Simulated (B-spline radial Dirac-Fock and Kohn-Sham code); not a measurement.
# The M5 (3d5/2) hole of dubnium ions: width and yield against charge

The computed values come from a radial B-spline solver: independent-particle rates on relativistic LDA orbitals of the hole state (multipoles up to L = 3, Coulomb Auger matrix elements, transition energies from Dirac-Fock). Tabulated ground configurations, configuration averages; single configurations, so decays that open only by mixing (as 1s 2s² with 1s 2p² in Be-like ions) are missing and such tiny yields are far too low.

| ion | configuration | radiative (eV) | non-radiative (eV) | yield |
| --- | --- | --- | --- | --- |
| Db | [Rn] 5f14 6d3 7s2 | 0.398 | 4.94 | 0.0746 |
| Db⁺ | [Rn] 5f14 6d2 7s2 | 0.398 | 4.94 | 0.0746 |
| Db²⁺ | [Rn] 5f14 6d2 7s1 | 0.398 | 4.94 | 0.0746 |
| Db³⁺ | [Rn] 5f14 6d2 | 0.399 | 4.94 | 0.0746 |
| Db⁴⁺ | [Rn] 5f14 6d1 | 0.399 | 4.94 | 0.0747 |
| Db⁵⁺ | [Rn] 5f14 | 0.399 | 4.94 | 0.0747 |
